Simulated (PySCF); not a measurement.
Heteroatom series: thiophene-heterole dimer. Isolated molecules, 0 K electronic values unless said otherwise. One relaxed conformer stands for each flexible species; it need not be the lowest. Strings in code marks are SMILES.

The numbers are results of ωB97X-D3(BJ)/def2-TZVP // PBE0-D3(BJ)/def2-SVP run with PySCF, not measurements. Delta-SCF ions had no search for a lower state. 

```
species                                                              vertical ionisation energy (Delta-SCF) (eV)  S1 oscillator strength
-------------------------------------------------------------------  -------------------------------------------  ----------------------
E = O (`c1coc(-c2cccs2)c1` (O–C–C–S torsion 180°))                                                          7.63                   0.611
E = [Se] (`c1[se]c(cc1)-c1sccc1` (S–C–C–Se torsion 180°))                                                   7.66                   0.488
E = [GeH2] (`[C]1([GeH2][CH]=CC=1)c1cccs1` (Ge–C–C–S torsion 180°))                                         7.56                   0.454
E = [SnH2] (`C1=[CH][SnH2][C](c2cccs2)=C1` (Sn–C–C–S torsion 0°))                                           7.49                   0.462
E = [BH] (`C1BC(=CC=1)c1cccs1` (C–C–C–S torsion 0°))                                                        7.52                   0.070
E = S(=O)(=O) (`c1cc(sc1)C1S(=O)(=O)C=CC=1` (S–C–C–S torsion 180°))                                         8.26                   0.385
E = C(C)(C) (`CC1(C)C=CC=C1c1cccs1` (C–C–C–S torsion 179°))                                                 7.26                   0.510
E = B(C) (`s1c(ccc1)C1=CC=CB1C` (C–C–C–S torsion 5°))                                                       7.41                   0.084
```
